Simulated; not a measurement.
`C[C@@]12CCC[C@@H]1C2` + H–F → `CF` + `C1C[C@@H]2C[C@@H]2C1`  (substitution at a C–C bond)

Computed with an electronic-structure code on PBE0-D4/def2-TZVP structures; ΔE is electronic, products minus reactants. CCSD(T)/CBS is the MP2 limit (def2-TZVPP, def2-QZVPP) plus CCSD(T) − MP2 in def2-TZVPP, frozen cores. This one scheme is used for every species. DFT in def2-TZVPP.

Q: Is it downhill or uphill in electronic energy at CCSD(T)/CBS, and by how much? (Estimate.)

A: Computed: Uphill: ΔE = +0.73 eV.

Q: What do these levels give: r2SCAN-D4, B2PLYP, PBE-QIDH, RPA@PBE/def2-TZVPP, CCSD(T)/def2-SVP, MP2/def2-QZVPP? (Best estimate.)

A: Computed: r2SCAN-D4 0.60, B2PLYP 0.57, PBE-QIDH 0.70, RPA@PBE/def2-TZVPP 0.61, CCSD(T)/def2-SVP 0.65, MP2/def2-QZVPP 0.83 eV.

Largest T1 diagnostic among the species: 0.009.

From PBE to PBE0 (25 % exact exchange), in def2-TZVPP and without D4, ΔE moves by +0.04 eV. The D4 term adds +0.11 eV with B3LYP and +0.07 eV with PBE0; it sums over pairs of atoms, weighted by their polarisabilities, and B3LYP, whose exchange is more repulsive, gets the larger term. In def2-TZVPP, CCSD(T) changes the Hartree–Fock value by +0.30 eV (the triples alone add +0.03 eV) and MP2 changes it by +0.42 eV.

B3LYP here is the variant with VWN-RPA as its local correlation; programs differ in this.

Wall-clock times of runs on species here (2 to 19 atoms): PBE0-D4/def2-TZVPP single point (4 runs), 0.15 to 13 s each on 2 threads, plus one NVIDIA H100 GPU for 2 of the runs; PBE0-D4/def2-TZVP relaxation (4 runs), 0.76 to 19 s each on 2 threads, plus one NVIDIA H100 GPU for 2 of the runs. The processor was AMD EPYC 7R13 (where recorded). Some hosts and some GPUs were shared, so the times are rough. The program was a development build.
